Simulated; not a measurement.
Valence configurations of Rf3+ (all share [Rn]). All-electron calculation, Dirac Kohn-Sham, PBEsol, spin-unpolarised, spherical densities, point nucleus; open shells fill j = l - 1/2 first. Program: a radial shooting solver on a logarithmic mesh with Libxc functionals. Energies are relative to 5f14 7s1; eigenvalues in eV.

valence	E (eV)	e(5f5/2)	e(5f7/2)	e(6d3/2)	e(7p1/2)	e(7s1/2)
5f14 7s1	0.000	-47.134	-44.131	-	-	-27.983
5f14 6d1	0.436	-44.887	-41.891	-26.208	-	-
5f14 7p1	6.289	-48.193	-45.187	-	-22.312	-
5f13.5 6d0.5 7s1	8.630	-49.823	-46.763	-28.626	-	-28.499
5f13.5 7s1.5	8.745	-50.993	-47.929	-	-	-29.075
5f13 6d1 7s1	18.144	-52.532	-49.416	-29.491	-	-28.985
5f13 7s2	18.874	-54.924	-51.800	-	-	-30.121
5f13 7s1 7p1	25.600	-55.947	-52.820	-	-23.959	-30.701
5f12 7s2 7p1	50.669	-63.971	-60.723	-	-25.453	-32.641

NIST lists [Rn] 5f14 7s1 as the ground configuration; this level of theory agrees among the configurations tried. The energies are those of spherical spin-averaged densities, not of single terms.

Time and hardware: 9 timed runs behind this took 0.21 to 0.23 s of wall time each (median 0.23 s), on one thread (processor not recorded).
